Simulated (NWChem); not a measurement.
```json
[
 {"": "A", "SMILES": "[I][Cd][GeH3]", "formula": "CdGeH3I", "geometry optimised at": "PBE0/def2-SVP"},
 {"": "B", "SMILES": "[InH2][PH2]", "formula": "InPH4", "geometry optimised at": "PBE0/def2-SVP"},
 {"": "C", "SMILES": "C[O][In]([OH])[OH]", "formula": "CH5InO3", "geometry optimised at": "PBE-D3(BJ)/def2-SVP"},
 {"": "D", "SMILES": "F[Si](Cl)(Cl)[SeH]", "formula": "SiHSeCl2F", "geometry optimised at": "B3LYP/6-31G* (spherical d)"}
]
```

Task: Rank by dipole moment, lowest first, as NWChem gives it at PBE/def2-SVP; def2 core potentials past Kr. Flexible species stand in one conformer each, which need not be the lowest.

Result: C (0.19 D), B (0.81 D), D (1.23 D), A (2.17 D)
